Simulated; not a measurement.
Species: Fm3+. Configuration: [Rn] 5f11.

All-electron calculation, scalar-relativistic Kohn-Sham, BLYP, spin-polarised, spherical densities, finite nucleus; open shells are filled with parallel spins first (spin-orbit coupling, left out, can overturn this in heavy ions); Fermi nuclear charge, rms radius 5.89 fm (estimated from 0.836 A^(1/3) + 0.57 fm). Program: a radial shooting solver on a logarithmic mesh with Libxc functionals.

Energy parts (hartree):
total: -34692.4579
kinetic: 42388.2683
electron-nucleus: -89183.2054
Hartree: 12653.2756
exchange-correlation: -550.7964

Orbitals (lengths in bohr, moments of r in powers of bohr):
| orbital | occ. | eigenvalue (hartree) | <r> |
|---|---|---|---|
| 1s up | 1 | -5240.487 | 0.01200 |
| 1s down | 1 | -5240.487 | 0.01200 |
| 2s up | 1 | -1013.593 | 0.05032 |
| 2s down | 1 | -1013.592 | 0.05032 |
| 2p up | 3 | -815.0777 | 0.04811 |
| 2p down | 3 | -815.0771 | 0.04811 |
| 3s up | 1 | -263.3754 | 0.1301 |
| 3s down | 1 | -263.3591 | 0.1301 |
| 3p up | 3 | -209.3011 | 0.1364 |
| 3p down | 3 | -209.2836 | 0.1364 |
| 3d up | 5 | -168.2466 | 0.1246 |
| 3d down | 5 | -168.2328 | 0.1246 |
| 4s up | 1 | -71.02016 | 0.2794 |
| 4s down | 1 | -71.00971 | 0.2794 |
| 4p up | 3 | -53.41629 | 0.3047 |
| 4p down | 3 | -53.40766 | 0.3047 |
| 4d up | 5 | -37.77826 | 0.3149 |
| 4d down | 5 | -37.76856 | 0.3149 |
| 4f up | 7 | -21.96420 | 0.3047 |
| 4f down | 7 | -21.94866 | 0.3046 |
| 5s up | 1 | -17.17730 | 0.5668 |
| 5s down | 1 | -17.12869 | 0.5663 |
| 5p up | 3 | -11.53092 | 0.6431 |
| 5p down | 3 | -11.46942 | 0.6424 |
| 5d up | 5 | -6.17544 | 0.7420 |
| 5d down | 5 | -6.10541 | 0.7415 |
| 5f up | 7 | -1.30341 | 1.057 |
| 5f down | 4 | -1.23755 | 1.069 |
| 6s up | 1 | -3.29984 | 1.236 |
| 6s down | 1 | -3.24262 | 1.241 |
| 6p up | 3 | -1.96275 | 1.547 |
| 6p down | 3 | -1.92323 | 1.559 |

The highest occupied level is 5f down at -33.675 eV. For comparison, the ionisation energy in NIST's Atomic Spectra Database is 39.3 eV (semi-empirical). In exact Kohn-Sham theory the highest level is minus the ionisation energy, but local and semilocal functionals leave it too shallow, through self-interaction and a potential that decays too fast; potentials with the right tail come closer. The electron density at the nucleus is 1.369e+07 e/bohr^3 (large components only). Spin moment in Bohr magnetons: 3. The spin density at the nucleus is -11.35 e/bohr^3 (1s 0.02, 2s -2.31, 3s -16.10, 4s 15.15, 5s -52.55, 6s 44.43). The density falls to 0.001 e/bohr^3 at r = 3.32 bohr.

Timing: the calculation behind this took 0.46 s (wall time) on one thread (processor not recorded).
